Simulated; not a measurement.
Input (CCSD(T)/6-31G*):

Input:
```yaml
crystal:
  periodic: [false, false, false]
  atoms:
    - {symbol: O, position_ang: [1.14207638, -0.57711701, 0.03962065]}
    - {symbol: C, position_ang: [-0.16899708, 0.04002171, -0.00836365]}
    - {symbol: O, position_ang: [-0.13209157, 1.28601244, 0.06261514]}
    - {symbol: O, position_ang: [-1.09820330, -0.76284603, -0.11072653]}
    - {symbol: H, position_ang: [1.71973041, 0.19147453, 0.11810776]}
basis:
  gaussian:
    orbitals: 6-31G*
total_charge: -1
magnetization: {spin_polarized: false}
correlation: {method: ccsd_t, electrons: outside_noble_gas}
```

End of the output:

```
reference -7158.66371188 eV, -263.0760390949 hartree; 12, 12 occupied and 46, 46 virtual orbitals, 556 factors
second order -17.97458588 eV of doubles, -0.00000000 eV of singles
coupled cluster: 0.11 GiB planned
cycle   1  -17.57008756 eV  change    4.0e-1 eV  update   1.1e-1
cycle   2  -18.02554292 eV  change   -4.6e-1 eV  update   3.2e-2
cycle   3  -18.14575412 eV  change   -1.2e-1 eV  update   1.6e-2
cycle   4  -18.13401126 eV  change    1.2e-2 eV  update   3.2e-3
cycle   5  -18.13200474 eV  change    2.0e-3 eV  update   1.2e-3
cycle   6  -18.13245134 eV  change   -4.5e-4 eV  update   3.5e-4
cycle   7  -18.13211011 eV  change    3.4e-4 eV  update   1.2e-4
cycle   8  -18.13199373 eV  change    1.2e-4 eV  update   4.1e-5
cycle   9  -18.13201292 eV  change   -1.9e-5 eV  update   1.7e-5
cycle  10  -18.13202328 eV  change   -1.0e-5 eV  update   6.4e-6
perturbative correction -0.51553472 eV, -0.0189455514 hartree
Total energy: -7177.31126987 eV, -263.7613242115 hartree
```

It need not be the lowest isomer of its formula.
